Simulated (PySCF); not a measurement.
SeHF, SMILES F[SeH]. Atoms are numbered in the order given.

```xyz
3

Se     0.0456    -0.3585     0.0000
H     -1.4236    -0.5179     0.0000
F     -0.0142     1.4118     0.0000
```
Charge 0, spin multiplicity 1.

Coordinates come from a B3LYP-D3(BJ)/def2-TZVP optimisation.

These are r2SCAN/def2-TZVPD run with PySCF values and carry that method's errors.

Mulliken values depend strongly on the basis, most of all with diffuse functions as here. Atomic charges (e):

| atom | IAO | meta-Löwdin | Mulliken |
|---|---|---|---|
| Se1 | 0.40 | 0.37 | 0.11 |
| H2 | 0.06 | 0.07 | 0.18 |
| F3 | -0.46 | -0.44 | -0.29 |
